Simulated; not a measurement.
Po27+, 57 electrons, occupied as [Ar] 3d10 4s2 4p5.75 4d10 4f11 5f0.25 (fractional occupations, a model configuration). Calculated with a radial shooting solver on a logarithmic mesh with Libxc functionals: scalar-relativistic Kohn-Sham, PBE, spin-polarised, spherical densities, finite nucleus; open shells are filled with parallel spins first (spin-orbit coupling, left out, can overturn this in heavy ions); Fermi nuclear charge, rms radius 5.5628 fm.

Radial electron density D(r) = 4 pi r^2 rho(r):

r (bohr),D(r) (e/bohr),spin D(r)
0.002272,41.00,-0.000138
0.002603,48.04,-0.0000782
0.002982,55.83,0.0000407
0.003389,63.77,0.000237
0.003883,72.69,0.000583
0.004449,81.86,0.00114
0.005056,90.42,0.00196
0.005793,99.01,0.00329
0.006637,106.6,0.00528
0.007604,112.6,0.00823
0.008642,116.4,0.0122
0.009901,118.1,0.0181
0.01134,117.3,0.0263
0.01289,114.6,0.0365
0.01477,110.6,0.0505
0.01692,106.5,0.0678
0.01939,104.3,0.0880
0.02204,105.3,0.108
0.02525,110.9,0.129
0.02892,121.2,0.145
0.03287,133.8,0.151
0.03766,147.4,0.143
0.04315,157.2,0.118
0.04943,159.8,0.0811
0.05618,154.6,0.0475
0.06437,143.2,0.0382
0.07375,131.3,0.0906
0.08382,125.4,0.230
0.09603,128.5,0.500
0.11,138.9,0.911
0.126,148.3,1.47
0.1433,147.8,2.16
0.1641,133.4,3.12
0.188,110.2,4.38
0.2137,91.09,5.84
0.2448,82.86,7.50
0.2805,87.08,8.90
0.3214,94.12,9.52
0.3653,93.17,9.13
0.4185,79.75,7.72
0.4794,57.61,5.73
0.5449,36.06,3.86
0.6243,18.41,2.29
0.7153,7.901,1.30
0.8195,2.954,0.768
0.9314,1.120,0.495
1.067,0.4266,0.298
1.222,0.1711,0.151
1.389,0.06550,0.0630
1.592,0.01828,0.0181
1.824,0.003570,0.00356
2.089,0.0004556,0.000455

D(r) has 4 maxima, at r = 0.0101, 0.0483, 0.133, 0.340 bohr, and minima at 0.0200, 0.0859, 0.247 bohr, inside which lie 1.88, 10.99, 30.28 electrons.

Timing: the run behind this took 0.43 s (wall time) on one thread (processor not recorded).
